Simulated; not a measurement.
Computed with an electronic-structure code on PBE0-D4/def2-TZVP structures; ΔE is electronic, products minus reactants. CCSD(T)/CBS is the MP2 limit (def2-TZVPP, def2-QZVPP) plus CCSD(T) − MP2 in def2-TZVPP, frozen cores. Functionals use def2-TZVPP. Elements past krypton have def2 core potentials. For I, In outer-core shells are correlated without core-valence functions, which leaves a few kJ/mol of doubt a bond. One conformer a species, not always the lowest. Close contacts that the SMILES don't draw, and that count in the energies: Al···I 2.94 Å in `C=C(I)[CH2][AlH2]`.

Reaction (redistribution): `C=[C](I)[In]([OH])[Cl]` + `CN(C)[CH2][AlH2]` → `C[N](C)[In]([OH])[Cl]` + `C=C(I)[CH2][AlH2]`

`C=[C](I)[In]([OH])[Cl]`:

Cartesian coordinates in Å:
```
C -0.140 -0.551 1.820
C -0.164 -0.696 0.502
I -0.585 -2.563 -0.362
In 0.215 0.909 -0.835
O 0.219 0.862 -2.801
Cl 0.687 2.998 0.053
H -0.333 -1.367 2.510
H 0.079 0.421 2.256
H 0.021 -0.015 -3.142
```

`CN(C)[CH2][AlH2]`:

```xyz
15

C     0.962    1.036   -0.288
N     0.277    0.073    0.536
C     1.214   -0.837    1.153
C    -0.754   -0.630   -0.206
Al   -2.242    0.484   -0.850
H     1.481    0.572   -1.149
H     1.708    1.574    0.302
H     0.253    1.774   -0.675
H     1.764   -1.447    0.411
H     0.684   -1.519    1.821
H     1.945   -0.279    1.744
H    -0.333   -1.237   -1.037
H    -1.223   -1.371    0.458
H    -2.345    2.037   -0.535
H    -3.393   -0.231   -1.684
```

`C[N](C)[In]([OH])[Cl]`:

Cartesian coordinates in Å:
```
C -1.567 -0.281 0.026
N -0.128 -0.336 -0.031
C 0.402 -1.662 -0.207
In 1.016 1.279 0.109
O 0.260 3.084 0.349
Cl 3.329 1.068 -0.005
H -1.958 -0.881 0.862
H -1.921 0.743 0.161
H -2.021 -0.672 -0.897
H 1.494 -1.650 -0.243
H 0.042 -2.119 -1.141
H 0.104 -2.327 0.617
H 0.946 3.754 0.399
```

`C=C(I)[CH2][AlH2]`:

Z-matrix (Å, degrees):
```
C
Al 1 2.006
C 1 1.470 2 101.8
H 1 1.096 2 105.9 3 -115.8
H 1 1.093 2 118.2 3 121.5
I 2 2.936 1 71.0 3 29.1
H 2 1.587 1 117.5 3 -64.1
H 2 1.588 1 119.0 3 128.8
C 3 1.322 1 132.6 2 129.9
H 9 1.081 3 123.7 1 -172.5
H 9 1.086 3 118.3 1 7.3
```

| level | ΔE (eV) |
| --- | --- |
| ωB97M-V | -0.73 |
| PBE0 | -0.78 |
| SCS-MP2/def2-QZVPP | -0.79 |
| HF/CBS(def2) | -0.57 |

(1) What does CCSD(T)/CBS give? (Estimate.)

Largest T1 diagnostic among the species: 0.015.

## Answers

(1) Computed: -0.80 eV. The listed levels differ from it by 0.07, 0.02, 0.01, 0.23 eV.

In def2-TZVPP, CCSD(T) changes the Hartree–Fock value by −0.17 eV (the triples alone add −0.03 eV) and MP2 changes it by −0.25 eV. The D4 term adds −0.03 eV with B3LYP and −0.01 eV with PBE0; it sums over pairs of atoms, weighted by their polarisabilities, and B3LYP, whose exchange is more repulsive, gets the larger term.

B3LYP here is the variant with VWN-RPA as its local correlation; programs differ in this.

CCSD(T)/CBS has its own doubt, a few kJ/mol and more with outer-core shells, so smaller differences from it don't rank the levels.

Wall-clock times of runs on species here (9 to 15 atoms): PBE0-D4/def2-TZVPP single point (4 runs), 1.7 to 4.1 s each on 2 to 4 threads, plus one NVIDIA H100 GPU for 2 of the runs; wB97M-V/def2-TZVPP single point (4 runs), 3.5 to 15 s each on 2 to 4 threads, plus one NVIDIA H100 GPU for 2 of the runs; B97M-V/def2-TZVPP single point (3 runs), 2.7 to 15 s each on 2 to 4 threads, plus one NVIDIA H100 GPU for one of the runs; PBE0-D4/def2-TZVP relaxation (4 runs), 30 s to 1.8 min each on 2 to 4 threads, plus one NVIDIA H100 GPU for 2 of the runs; CCSD(T)/def2-TZVPP single point (4 runs), 5 s to 6.8 min each on 2 to 4 threads, plus one NVIDIA H100 GPU for 2 of the runs; PBE0-D4/def2-TZVP vibrational analysis (3 runs), 71 s to 5.3 min each on 2 to 4 threads, plus one NVIDIA H100 GPU for one of the runs. They ran on various AMD EPYC, Arm Neoverse and Intel Xeon processors (where recorded). Some hosts and some GPUs were shared, and the program was a development build.
